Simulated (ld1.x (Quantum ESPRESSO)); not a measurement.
Plane-wave convergence, TM potential for radium

Ra (Z = 88), norm-conserving Troullier–Martins (Kleinman–Bylander form), made with ld1.x (Quantum ESPRESSO) 7.5 (PBEsol, scalar-relativistic). Core [Xe] 4f14 5d10, reference 6s2 6p6 6d0 7s1 7p0 (charge +1). Waves: 6s (bound): rc 2.60 bohr; 6p (bound): rc 2.15 bohr; 6d (bound, empty): rc 4.20 bohr. Local part: the d channel. Core correction: none.

Occupied shells without a wave of their own: 7s. They enter only through the test configuration that unscreens the potential.

The pseudo-atom Hamiltonian at the reference potential is diagonalised in spherical Bessel functions j_l(qr) that vanish at 20 bohr, with q² up to the cutoff. All-electron valence levels (Ry): 6s -2.9934, 7s -0.5669, 6p -1.6345, 7p -0.3392, 6d -0.4508.

Question: How do the lowest levels (Ry) of each channel move with the cutoff, and are there ghosts?

Answer:

| cutoff (Ry) | s #1 | s #2 | p #1 | p #2 | p #3 | d #1 | d #2 | f #1 | Σ f·Δε (mRy) |
| --- | --- | --- | --- | --- | --- | --- | --- | --- | --- |
| 8 | -2.9597 | -0.6234 | -1.5857 | -0.3384 | -0.1158 | -0.4507 | -0.1353 | -0.0932 | 360.0 |
| 10 | -2.9796 | -0.6235 | -1.5929 | -0.3386 | -0.1159 | -0.4508 | -0.1353 | -0.0932 | 277.4 |
| 12 | -2.9881 | -0.6237 | -1.6063 | -0.3395 | -0.1161 | -0.4508 | -0.1353 | -0.0932 | 179.3 |
| 18 | -2.9901 | -0.6237 | -1.6305 | -0.3413 | -0.1167 | -0.4508 | -0.1353 | -0.0932 | 30.6 |
| 21 | -2.9914 | -0.6238 | -1.6322 | -0.3415 | -0.1167 | -0.4508 | -0.1353 | -0.0932 | 17.3 |
| 25 | -2.9925 | -0.6238 | -1.6324 | -0.3415 | -0.1167 | -0.4508 | -0.1353 | -0.0932 | 13.8 |
| 30 | -2.9932 | -0.6238 | -1.6330 | -0.3416 | -0.1168 | -0.4508 | -0.1353 | -0.0932 | 8.9 |
| 35 | -2.9933 | -0.6238 | -1.6339 | -0.3416 | -0.1168 | -0.4508 | -0.1353 | -0.0932 | 3.6 |
| 45 | -2.9934 | -0.6238 | -1.6344 | -0.3416 | -0.1168 | -0.4508 | -0.1353 | -0.0932 | 0.5 |
| 50 | -2.9934 | -0.6238 | -1.6344 | -0.3416 | -0.1168 | -0.4508 | -0.1353 | -0.0932 | 0.4 |
| 55 | -2.9934 | -0.6238 | -1.6344 | -0.3416 | -0.1168 | -0.4508 | -0.1353 | -0.0932 | 0.4 |
| 400 | -2.9934 | -0.6238 | -1.6345 | -0.3416 | -0.1168 | -0.4508 | -0.1353 | -0.0932 | 0.0 |

Result: no extra level below or beside the all-electron valence levels (s, p, d, f tested); 10 mRy is reached at 30 Ry and 1 mRy at 45 Ry.

The potential misses its own reference levels by up to 0.8 eV. Its largest configuration-test error is +1207 meV.

The run behind this took 5.1 s of wall time on one thread (processor not recorded).
